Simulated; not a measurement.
Results of a calculation; reference values are marked as such.
All-electron atom: Cf II in [Rn] 5f10 7s1.

Level of theory: scalar-relativistic Kohn-Sham, PBE, spin-polarised, spherical densities, finite nucleus; open shells are filled with parallel spins first (spin-orbit coupling, left out, can overturn this in heavy ions); Fermi nuclear charge, rms radius 5.84 fm (estimated from 0.836 A^(1/3) + 0.57 fm) (a radial shooting solver on a logarithmic mesh with Libxc functionals).

Energy parts (eV):
| part | energy |
|---|---|
| total | -895603.01 |
| kinetic | 1082578.38 |
| electron-nucleus | -2293601.43 |
| Hartree | 329837.09 |
| exchange-correlation | -14417.05 |

Orbitals (lengths in bohr, moments of r in powers of bohr; <r^-3> diverges for s and p1/2):
orbital  occ.  eigenvalue (eV)   <1/r>      <r>  <r^-3>
1s up       1        -135492.5   138.0  0.01240       -
1s down     1        -135492.5   138.0  0.01240       -
2s up       1        -25973.93   32.58  0.05199       -
2s down     1        -25973.91   32.58  0.05199       -
2p up       3        -21074.22   26.21  0.04935   62450
2p down     3        -21074.20   26.21  0.04935   62450
3s up       1        -6693.655   11.93   0.1343       -
3s down     1        -6693.148   11.94   0.1343       -
3p up       3        -5353.038   10.16   0.1400   15530
3p down     3        -5352.500   10.17   0.1400   15530
3d up       5        -4299.018   9.355   0.1278    1622
3d down     5        -4298.594   9.355   0.1278    1623
4s up       1        -1770.949   5.229   0.2889       -
4s down     1        -1770.624   5.228   0.2890       -
4p up       3        -1334.011   4.521   0.3140    4223
4p down     3        -1333.743   4.520   0.3140    4222
4d up       5        -932.7249   4.080   0.3247   407.2
4d down     5        -932.4237   4.080   0.3246   407.1
4f up       7        -521.8208   3.742   0.3156   93.37
4f down     7        -521.3367   3.742   0.3156   93.36
5s up       1        -408.4767   2.405   0.5899       -
5s down     1        -406.9340   2.410   0.5891       -
5p up       3        -269.6057   2.052   0.6676    1067
5p down     3        -267.6189   2.056   0.6665    1073
5d up       5        -134.0176   1.719   0.7738   85.81
5d down     5        -131.6712   1.723   0.7726   86.34
5f up       7         -11.6496   1.141    1.183   9.687
5f down     3          -9.3497   1.128    1.208   9.507
6s up       1         -63.6311   1.019    1.300       -
6s down     1         -61.4714   1.013    1.307       -
6p up       3         -31.4798  0.7835    1.649   159.5
6p down     3         -29.8335  0.7756    1.663   154.9
7s up       1          -9.7354  0.3510    3.547       -
7s down     0          -8.6691  0.3496    3.559       -

The highest occupied level is 5f down at -9.350 eV. Summed over all electrons, <r^2> = 68.91 bohr^2, which gives a Langevin (diamagnetic) susceptibility term of -54.6 x 10^-6 cm^3/mol. Spin moment in Bohr magnetons: 5. The density falls to 0.001 e/bohr^3 at r = 4.40 bohr. For comparison, the ionisation energy in NIST's Atomic Spectra Database is 12.0 eV (semi-empirical). In exact Kohn-Sham theory the highest level is minus the ionisation energy, but local and semilocal functionals leave it too shallow, through self-interaction and a potential that decays too fast; potentials with the right tail come closer.

Timing: the run behind this took 0.24 s of wall time on one thread (processor not recorded).
